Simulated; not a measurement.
C$_{2}$H$_{5}$BBrCl, SMILES `CBC(Cl)Br`, relaxed with RKS PBE0-D4/def2-TZVP from a PBE-D4/def2-SVP geometry. The force threshold is 0.005 eV/Å; the program also tests the step.

The species carries charge 0 and has multiplicity 1.

Start:

```xyz
10

C    -0.436   -1.209    0.506
B    -0.460    0.058   -0.415
C     0.744    1.067   -0.515
Cl    2.340    0.632    0.087
Br   -0.377    2.130    0.825
H    -1.425   -1.422    0.961
H     0.343   -1.189    1.293
H    -0.217   -2.079   -0.157
H    -1.363    0.261   -1.210
H     0.851    1.750   -1.375
```

```csv
step,energy (eV),largest force (eV/Å),largest move (Å)
1,-85386.5556,0.493,0.000
2,-85386.5948,0.225,0.043
3,-85386.6033,0.112,0.033
4,-85386.6043,0.047,0.010
5,-85386.6053,0.034,0.027
6,-85386.6054,0.029,0.008
7,-85386.6054,0.021,0.023
8,-85386.6055,0.005,0.006
9,-85386.6055,0.007,0.002
10,-85386.6055,0.002,0.002
```

End:

```xyz
10

C    -0.436   -1.209    0.496
B    -0.463    0.045   -0.421
C     0.717    1.069   -0.496
Cl    2.303    0.627    0.084
Br   -0.305    2.168    0.818
H    -1.417   -1.448    0.912
H     0.303   -1.167    1.298
H    -0.165   -2.058   -0.147
H    -1.362    0.263   -1.181
H     0.825    1.711   -1.363
```

Hardware: 4 threads of an Arm Neoverse V1 on a shared host. Wall time 50 s, peak host memory 0.66 GiB.
